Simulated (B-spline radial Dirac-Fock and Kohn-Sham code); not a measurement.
# Elastic scattering of 56.4 keV electrons by atomic flerovium

The computed values come from a radial finite-basis atomic code: relativistic (Dirac) partial waves in the static field of the Dirac-Fock atom with Furness-McCarthy exchange, without polarisation or absorption potentials.

```
θ (°)  dσ/dΩ (a₀²/sr)  Sherman function
    5            6.89             0.000
   10           0.816             0.003
   15           0.226             0.002
   20          0.0932            -0.007
   25          0.0472            -0.020
   30          0.0264            -0.031
   35          0.0157            -0.030
   40         0.00989            -0.010
   45         0.00648             0.034
   50         0.00441             0.100
   55         0.00312             0.181
   60         0.00230             0.261
   65         0.00176             0.321
   70         0.00140             0.341
   75         0.00116             0.307
   80         0.00100             0.218
   85        0.000896             0.083
   90        0.000828            -0.080
   95        0.000787            -0.248
  100        0.000767            -0.402
  105        0.000763            -0.529
  110        0.000770            -0.622
  115        0.000785            -0.680
  120        0.000807            -0.706
  125        0.000834            -0.705
  130        0.000863            -0.681
  135        0.000893            -0.640
  140        0.000924            -0.587
  145        0.000953            -0.525
  150        0.000981            -0.457
  155         0.00101            -0.385
  160         0.00103            -0.310
  165         0.00104            -0.233
  170         0.00106            -0.156
  175         0.00106            -0.078
```

The total elastic cross section is 1.67 a₀², the first transport cross section 0.0218 a₀² and the second, weighted with (3/2) sin²θ, 0.0406 a₀². The mean deflection is ⟨1 − cos θ⟩ = 0.0130, and 0.32 % of the collisions scatter beyond 90°.

On this grid of angles the cross section has a minimum near 105°.

Phase shifts modulo π (rad) for κ = −1 to −5: 0.414, -1.510, 0.664, 0.027, -0.430.
